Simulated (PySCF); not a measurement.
Si(H)(F)2(OEt) (C2H6F2OSi), SMILES F[SiH](OCC)F. Heavy atoms are numbered as in [SiH:1]([F:2])([F:3])[O:4][CH2:5][CH3:6]. Hydrogens are named by the atom that carries them.

Geometry optimised at ωB97X-D3(BJ)/def2-SVP. This is a generated structure with no PubChem entry under its InChIKey; it may be hypothetical. One conformer was computed; it need not be the lowest.

These are B3LYP/def2-TZVP (PySCF) values and carry that method's errors.

ESP charges are fitted to the potential on shells at 1.4 to 2.0 van der Waals radii. Atomic charges (e), one atom of each kind:

| atom | ESP fit | Löwdin | IAO | meta-Löwdin | Mulliken |
|---|---|---|---|---|---|
| Si1 (SiH) | 0.76 | -0.03 | 1.64 | 1.50 | 0.83 |
| F2 | -0.28 | 0.00 | -0.54 | (withheld) | -0.32 |
| O4 | -0.43 | 0.09 | -0.66 | (withheld) | -0.34 |
| C5 (CH2) | 0.36 | -0.34 | -0.03 | 0.03 | -0.02 |
| C6 (CH3) | -0.52 | -0.31 | -0.41 | (withheld) | -0.30 |
| H on Si1 | -0.06 | -0.05 | -0.16 | -0.12 | -0.05 |
| H on C5 | 0.02 | 0.12 | 0.13 | (withheld) | 0.10 |
| H on C6 | 0.15 | 0.12 | 0.14 | 0.11 | 0.11 |

**Question.** Complete the blanks. (Estimate from the structure and the level; the computed values follow.)

**Answer.** 
- F2, meta-Löwdin: -0.50
- O4, meta-Löwdin: -0.62
- C6 (CH3), meta-Löwdin: -0.32
- H on C5, meta-Löwdin: 0.10

**Question.** Give the Mayer and Wiberg (Löwdin basis) orders of the bonds. (The exact figures need the calculation; the answer reports its results.)

**Answer.** 
```json
[
 {"bond": "Si1–F2", "Mayer": "1.09", "Wiberg": "1.70"},
 {"bond": "Si1–F3", "Mayer": "1.10", "Wiberg": "1.70"},
 {"bond": "Si1–O4", "Mayer": "1.24", "Wiberg": "1.63"},
 {"bond": "O4–C5", "Mayer": "0.91", "Wiberg": "1.42"},
 {"bond": "C5–C6", "Mayer": "0.99", "Wiberg": "1.33"}
]
```
